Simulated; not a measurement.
Reactions of C3H6BCl, SMILES `C=CB(C)Cl`.

Program: an electronic-structure code. Geometries: PBE0-D4/def2-TZVP. ΔE: electronic, gas phase. CCSD(T)/CBS adds triple-zeta CCSD(T) − MP2 to the extrapolated MP2 energy (def2 sets, frozen cores). This one scheme is used for every species. Triplets are unrestricted, without spin–orbit coupling. Elements past krypton have def2 core potentials. For Sn outer-core shells are correlated without core-valence functions, which leaves a few kJ/mol of doubt a bond. Each species was taken in one conformer, which may not be the lowest.

Q: Order these by ΔE at CCSD(T)/CBS, lowest first. (Estimate.)
A. `C=CB(C)Cl` → `C[C@@H]1B[C@H]1Cl`
B. `C=CB(C)Cl` + propane → `CB(C)Cl` + `C=CCC`
C. `C=CB(C)Cl` + `C=N` → `C=CB(C)C=N` + HCl
D. `C=CB(C)Cl` + CH₃NH₂ → `CNB(C)Cl` + ethylene
E. `C=CB(C)Cl` → `C=CBCl` + `[CH2]` (triplet)
F. `C=CB(C)Cl` + `CC(O)(O)F` → `C=CBCl` + `CCC(O)(O)F`
G. `C=CB(C)Cl` + H₂ → `C=CBCl` + CH₄
H. `C=CB(C)Cl` + `[CH3][SnH]([NH2])[F]` → `CB(N)Cl` + `C=[CH][SnH]([CH3])[F]`

A: D (-117.1 kJ/mol), H (-90.2 kJ/mol), G (-19.2 kJ/mol), B (+1.6 kJ/mol), F (+53.6 kJ/mol), C (+95.0 kJ/mol), A (+272.1 kJ/mol), E (+483.9 kJ/mol).

Largest T1 diagnostic: 0.013, for `[CH3][SnH]([NH2])[F]`.

Wall times of runs on species here: PBE0-D4/def2-TZVP vibrational analysis (17 runs), 0.15 s to 3.3 min each. They ran on 2 to 4 threads of various AMD EPYC and Arm Neoverse processors (where recorded). Some shared hosts; development build.
